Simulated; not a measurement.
Born–Oppenheimer molecular dynamics of CH9OPSi2 (14 atoms, charge 0, multiplicity 1). It starts from a relaxed structure.

Level of theory: RKS PBE-D4/STO-3G.

```yaml
ensemble: NVT, Langevin thermostat
time_step: 1 fs
steps_asked: 100
set_temperature: 300 K
friction: 0.005 /fs
seed: 494157
```

First frame:

```xyz
14
Properties=species:S:1:pos:R:3
C -1.774 0.796 -0.199
Si -0.338 -0.425 -0.345
P -0.340 -1.749 1.457
Si 1.648 0.670 -0.551
O 2.110 1.640 0.820
H -2.741 0.271 -0.125
H -1.672 1.434 0.695
H -1.823 1.460 -1.078
H -0.562 -1.208 -1.560
H 0.498 -2.710 0.828
H -1.503 -2.448 1.033
H 2.690 -0.316 -0.865
H 1.608 1.624 -1.653
H 2.188 0.933 1.573
```

Q: What does the run give?

A: All steps were run.

```
steps done                                               : 100
time covered                                             : 100 fs
mean temperature over the second half                    : 194 K
spread of the potential energy over the second half      : 3.2 meV per atom
mean potential energy of the second half above the start : 20.0 meV per atom
```

The mean temperature of the second half is 35 % below the set value. A run of 0.1 ps of so small a system gives no equilibrium averages. Limits of this set-up: minimal basis.

Q: What happens to the structure?

A: The same pairs are bonded in the first frame and the last. Pairs count as bonded within 1.25 times the sum of covalent radii (0.12 Å more for H–H). The details hang on the random start.

Q: How do temperature and energy run in time?

A: 
| time (fs) | T (K) | potential energy less start (eV) |
| --- | --- | --- |
| 0 | 279 | 0.000 |
| 3 | 197 | 0.189 |
| 6 | 153 | 0.261 |
| 9 | 122 | 0.303 |
| 12 | 194 | 0.189 |
| 15 | 150 | 0.267 |
| 18 | 185 | 0.204 |
| 21 | 143 | 0.262 |
| 24 | 153 | 0.222 |
| 27 | 179 | 0.197 |
| 30 | 149 | 0.234 |
| 33 | 166 | 0.230 |
| 36 | 185 | 0.188 |
| 39 | 194 | 0.185 |
| 42 | 163 | 0.301 |
| 45 | 151 | 0.328 |
| 48 | 144 | 0.331 |
| 51 | 196 | 0.243 |
| 54 | 179 | 0.232 |
| 57 | 217 | 0.228 |
| 60 | 196 | 0.232 |
| 63 | 180 | 0.282 |
| 66 | 194 | 0.272 |
| 69 | 178 | 0.309 |
| 72 | 161 | 0.331 |
| 75 | 187 | 0.309 |
| 78 | 217 | 0.235 |
| 81 | 138 | 0.396 |
| 84 | 172 | 0.327 |
| 87 | 194 | 0.285 |
| 90 | 246 | 0.231 |
| 93 | 225 | 0.259 |
| 96 | 216 | 0.254 |
| 99 | 201 | 0.318 |

Run time: 6.7 min on 1 thread of Intel(R) Xeon(R) Platinum 8259CL CPU @ 2.50GHz (Skylake/Cascade Lake), with other jobs on the host, peak memory 0.12 GiB.
